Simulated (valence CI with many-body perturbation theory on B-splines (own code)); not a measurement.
**Hs4+: electric-dipole lines**

Method: valence CI with perturbative core correlation (CI+MBPT): four valence electrons over a frozen Dirac-Fock core [Rn] 5f14, radial functions for each j: 7 s, 7 p, 8 d, 6 f, 4 g, 1 h, with the one-electron correlation potential Σ1 (screened to all orders), the two-electron term Σ2, the three-electron term Σ3, Breit, model QED; selected single and double excitations, second order for the rest (own B-spline code, finite nucleus).

No measured levels were compared; by estimate terms of the open shell hold to 2 to 4 % of their energy, and close levels can change places; different configurations can be misplaced against each other by 1,000 to 8,000 cm⁻¹. Among the levels kept, up to 330 cm⁻¹ of a level comes from second order outside the variational space, and about a tenth of that is noise between levels of different J, which matters for small intervals.

Lines 301 to 350 of 573 in falling wavelength, among levels below 24.251 eV, chosen from the strongest by gf and those to the six lowest levels. Wavelengths and rates use the calculated energies, so an error of 2000 cm⁻¹ moves a line at 847.2 Å by 1.7 % and its rate by three times that or more. Electric multipoles are in the length gauge, E1 and E2 with the static RPA response of the core. Weak lines are less certain than strong ones. Lines between different terms over intervals too small for the method are left out, as are lines whose strength nearly cancels. Where a level lies close to another of its J and parity, the split of strength between their lines is uncertain. The highest levels of a list are the least certain.

Levels are named by their leading jj configuration (3d3/2^4 stands for four electrons in 3d with j = 3/2), which in mixed levels can hold well under half, so a name can repeat and another be missing. Letters in brackets count levels of one name in rising energy.

| λ vac (Å) | Upper | Lower | A (s⁻¹) | S (a.u.) |
| --- | --- | --- | --- | --- |
| 847.2 | (6d3/2^2 6d5/2 7p3/2) J=2 [d] | (6d3/2^2 6d5/2 7s) J=1 [a] | 1.99e+09 | 2.99e+00 |
| 846.9 | (6d3/2 6d5/2^2 7p3/2) J=5 [a] | (6d3/2^2 6d5/2 7s) J=4 [b] | 1.91e+08 | 6.30e-01 |
| 846.5 | (6d3/2 6d5/2^2 7p1/2) J=3 [b] | (6d3/2^3 7s) J=2 | 3.24e+08 | 6.80e-01 |
| 845.9 | (6d3/2^2 6d5/2 7p3/2) J=1 [b] | (6d3/2^2 6d5/2 7s) J=2 [a] | 5.90e+08 | 5.29e-01 |
| 845.6 | (6d3/2 6d5/2 7s 7p1/2) J=4 [d] | (6d3/2^2 6d5/2^2) J=4 [c] | 5.42e+08 | 1.46e+00 |
| 844.9 | (6d3/2^2 6d5/2 7p3/2) J=3 [e] | (6d3/2^2 6d5/2^2) J=4 [c] | 4.83e+08 | 1.01e+00 |
| 844.5 | (6d3/2 6d5/2^2 7p3/2) J=0 | (6d3/2 6d5/2^2 7s) J=1 [a] | 2.41e+09 | 7.15e-01 |
| 843.6 | (6d3/2^2 7s 7p1/2) J=0 | (6d3/2^3 7s) J=1 | 3.86e+09 | 1.14e+00 |
| 843.5 | (6d3/2^2 6d5/2 7p3/2) J=3 [d] | (6d3/2^2 6d5/2 7s) J=4 [a] | 4.02e+08 | 8.34e-01 |
| 842.3 | (6d3/2^2 6d5/2 7p3/2) J=2 [b] | (6d3/2^2 6d5/2^2) J=3 [b] | 7.28e+08 | 1.07e+00 |
| 841.6 | (6d3/2 6d5/2^2 7p3/2) J=5 [e] | (6d3/2 6d5/2^2 7s) J=6 | 2.08e+08 | 6.74e-01 |
| 841.4 | (6d3/2 6d5/2^2 7p1/2) J=4 [b] | (6d3/2^3 6d5/2) J=4 | 4.99e+07 | 1.32e-01 |
| 841.2 | (6d3/2^2 6d5/2 7p3/2) J=4 [a] | (6d3/2^2 6d5/2 7s) J=3 [a] | 1.69e+09 | 4.47e+00 |
| 841.2 | (6d3/2^2 6d5/2 7p3/2) J=2 [e] | (6d3/2^2 6d5/2^2) J=2 [c] | 4.91e+08 | 7.21e-01 |
| 840.6 | (6d5/2^2 7s 7p1/2) J=2 | (6d3/2 6d5/2^2 7s) J=1 [a] | 4.43e+08 | 6.50e-01 |
| 840.2 | (6d3/2^2 6d5/2 7p3/2) J=4 [c] | (6d3/2^2 6d5/2 7s) J=4 [a] | 2.93e+09 | 7.73e+00 |
| 839.9 | (6d3/2^2 6d5/2 7p3/2) J=1 [e] | (6d3/2^2 6d5/2^2) J=2 [c] | 6.59e+08 | 5.78e-01 |
| 839.8 | (6d3/2 6d5/2^2 7p3/2) J=3 [e] | (6d5/2^4) J=2 | 6.30e+08 | 1.29e+00 |
| 839.5 | (6d3/2^2 6d5/2 7p3/2) J=3 [a] | (6d3/2^2 6d5/2 7s) J=2 [a] | 2.70e+08 | 5.52e-01 |
| 839.0 | (6d3/2^2 6d5/2 7p3/2) J=2 [b] | (6d3/2^2 6d5/2^2) J=2 [b] | 7.27e+08 | 1.06e+00 |
| 838.9 | (6d3/2 6d5/2^2 7p1/2) J=1 [b] | (6d3/2^3 7s) J=1 | 1.56e+09 | 1.36e+00 |
| 838.7 | (6d3/2^2 6d5/2 7p3/2) J=3 [b] | (6d3/2^2 6d5/2^2) J=4 [b] | 4.55e+08 | 9.27e-01 |
| 838.6 | (6d3/2 6d5/2^2 7p3/2) J=3 [e] | (6d3/2^2 7s^2) J=2 | 4.47e+08 | 9.11e-01 |
| 838.2 | (6d3/2^2 6d5/2 7p3/2) J=3 [e] | (6d3/2^2 6d5/2^2) J=2 [c] | 1.38e+09 | 2.81e+00 |
| 837.8 | (6d3/2 6d5/2^2 7p3/2) J=4 [a] | (6d3/2^2 6d5/2 7s) J=3 [c] | 1.51e+09 | 3.95e+00 |
| 837.8 | (6d3/2^2 6d5/2 7p3/2) J=3 [c] | (6d3/2^2 6d5/2^2) J=2 [b] | 7.97e+08 | 1.62e+00 |
| 837.6 | (6d3/2^2 7s 7p1/2) J=1 [b] | (6d3/2^3 7s) J=2 | 1.18e+09 | 1.02e+00 |
| 837.4 | (6d3/2 6d5/2^2 7p3/2) J=4 [f] | (6d3/2 6d5/2^2 7s) J=4 [b] | 4.64e+08 | 1.21e+00 |
| 836.7 | (6d3/2^2 6d5/2 7p3/2) J=4 [a] | (6d3/2^2 6d5/2^2) J=5 | 8.86e+08 | 2.30e+00 |
| 836.6 | (6d3/2 6d5/2 7s 7p3/2) J=3 | (6d3/2 6d5/2^2 7s) J=4 [b] | 3.52e+08 | 7.12e-01 |
| 836.4 | (6d3/2 6d5/2 7s 7p1/2) J=2 [d] | (6d3/2^2 6d5/2^2) J=3 [b] | 5.10e+08 | 7.36e-01 |
| 836.3 | (6d3/2^2 6d5/2 7p3/2) J=5 [b] | (6d3/2^2 6d5/2 7s) J=5 | 1.79e+09 | 5.70e+00 |
| 836.3 | (6d3/2 6d5/2^2 7p3/2) J=3 [c] | (6d3/2 6d5/2^2 7s) J=4 [a] | 3.83e+08 | 7.73e-01 |
| 836.2 | (6d3/2^2 6d5/2 7p3/2) J=3 [f] | (6d3/2^2 6d5/2 7s) J=3 [c] | 1.09e+09 | 2.20e+00 |
| 836.0 | (6d3/2 6d5/2^2 7p3/2) J=4 [b] | (6d3/2^2 6d5/2 7s) J=4 [b] | 5.80e+08 | 1.51e+00 |
| 835.6 | (6d3/2^2 6d5/2 7p3/2) J=3 [f] | (6d3/2^2 6d5/2 7s) J=4 [b] | 7.46e+08 | 1.50e+00 |
| 835.3 | (6d3/2 6d5/2^2 7p3/2) J=5 [e] | (6d3/2 6d5/2^2 7s) J=4 [b] | 1.99e+09 | 6.29e+00 |
| 835.0 | (6d3/2 6d5/2^2 7p3/2) J=3 [a] | (6d3/2^2 6d5/2 7s) J=3 [c] | 2.88e+08 | 5.79e-01 |
| 834.3 | (6d3/2^2 6d5/2 7p3/2) J=1 [c] | (6d3/2^2 6d5/2^2) J=2 [b] | 2.30e+09 | 1.98e+00 |
| 834.1 | (6d3/2 6d5/2^2 7p1/2) J=2 [c] | (6d3/2^2 6d5/2^2) J=3 [a] | 3.88e+08 | 5.56e-01 |
| 833.5 | (6d3/2^2 6d5/2 7p1/2) J=2 [c] | (6d3/2^3 6d5/2) J=1 | 5.66e+07 | 8.09e-02 |
| 832.6 | (6d3/2^2 6d5/2 7p3/2) J=3 [a] | (6d3/2^2 6d5/2 7s) J=3 [a] | 2.02e+09 | 4.02e+00 |
| 832.5 | (6d3/2 6d5/2^2 7p3/2) J=3 [b] | (6d3/2 6d5/2^3) J=2 [a] | 1.35e+09 | 2.69e+00 |
| 832.3 | (6d3/2 6d5/2^2 7p3/2) J=5 [b] | (6d3/2 6d5/2^3) J=6 | 4.25e+08 | 1.33e+00 |
| 831.8 | (6d3/2 6d5/2^2 7p3/2) J=5 [b] | (6d3/2 6d5/2^3) J=5 | 2.69e+08 | 8.40e-01 |
| 830.9 | (6d3/2^2 6d5/2 7p3/2) J=1 [e] | (6d3/2^2 6d5/2 7s) J=1 [a] | 1.06e+09 | 8.98e-01 |
| 830.6 | (6d3/2^2 6d5/2 7p3/2) J=2 [f] | (6d3/2^2 6d5/2 7s) J=3 [c] | 7.80e+08 | 1.10e+00 |
| 830.5 | (6d3/2 6d5/2^2 7p3/2) J=6 [a] | (6d3/2 6d5/2^3) J=5 | 3.86e+08 | 1.42e+00 |
| 829.6 | (6d3/2 6d5/2^2 7p3/2) J=1 [a] | (6d3/2 6d5/2^2 7s) J=0 [a] | 1.21e+09 | 1.02e+00 |
| 828.4 | (6d3/2 6d5/2^2 7p3/2) J=5 [b] | (6d3/2^2 6d5/2 7s) J=4 [b] | 2.06e+08 | 6.36e-01 |

Time and hardware: the run behind this took 12 min (wall time) on one thread of Arm Neoverse N1. The host was shared, so the time is rough.
